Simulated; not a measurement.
Results at the PBE0-D4/def2-TZVP geometry: ideal-gas entropy at 298 K and 1 bar (rigid rotor, harmonic PBE0-D4/def2-TZVP) 316 J/(mol·K); HOMO–LUMO gap (PBE/def2-TZVPP) 4.19 eV; LUMO energy (PBE/def2-TZVPP) -1.39 eV.

Each molecule was computed in one conformer, which needn't be the lowest.

Task: Which molecule gave them?
A. `CN([SiH3])CO`
B. `C[SiH2]OCN`
C. `OC1[SiH2][Se]1`
D. `CB(O)[SiH2]O`

Result: C. The others give `CN([SiH3])CO`: 354, 5.11, -0.40; `C[SiH2]OCN`: 371, 5.67, 0.00; `CB(O)[SiH2]O`: 360, 4.78, -1.46.

Wall-clock times of runs on species here: PBE0-D4/def2-TZVP vibrational analysis (4 runs), 1.7 to 3.2 min each. They ran on 4 threads of various Arm Neoverse and Intel Xeon processors. Shared hosts; development build.
